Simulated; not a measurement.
Series AlEt2X: binding per atom (eV) at several levels, gas phase, relaxed structures. Binding counts from free atoms in the multiplicity of their measured ground term, without zero-point energy. A dash marks a value that wasn't run or was left out as unsound. The structures are stationary points that may keep the symmetry of their start.

| species | state | geometry | HF/STO-3G | PBE-D4/def2-SVP | PBE-D4/def2-TZVP | r2SCAN-D4/def2-TZVP | PBE0-D4/def2-SVP | PBE0-D4/def2-TZVP |
| --- | --- | --- | --- | --- | --- | --- | --- | --- |
| AlEt2(SiH3) (C4H13AlSi) | singlet | PBE-D4/def2-SVP | 3.81 | 3.74 | 3.71 | 3.69 | 3.71 | 3.69 |
| AlEt2Me (C5H13Al) | singlet | PBE0-D4/def2-SVP | 3.96 | 3.96 | 3.94 | 3.90 | 3.94 | 3.91 |
| AlEt2(OiPr) (C7H17AlO) | singlet | PBE-D4/def2-SVP | – | 4.15 | 4.11 | 4.06 | 4.10 | 4.06 |
| AlEt2(iBu) (C8H19Al) | singlet | PBE-D4/def2-SVP | 3.98 | 4.10 | 4.06 | 4.01 | 4.06 | 4.02 |

Time and hardware: 41 timed runs behind this (inputs of 19 to 28 atoms) needed 2 to 74 s of wall time each (median 9 s), on one NVIDIA H100 GPU, with 2 threads of AMD EPYC 7R13. The hosts and some GPUs were shared, so the times are rough. The program was a development build.
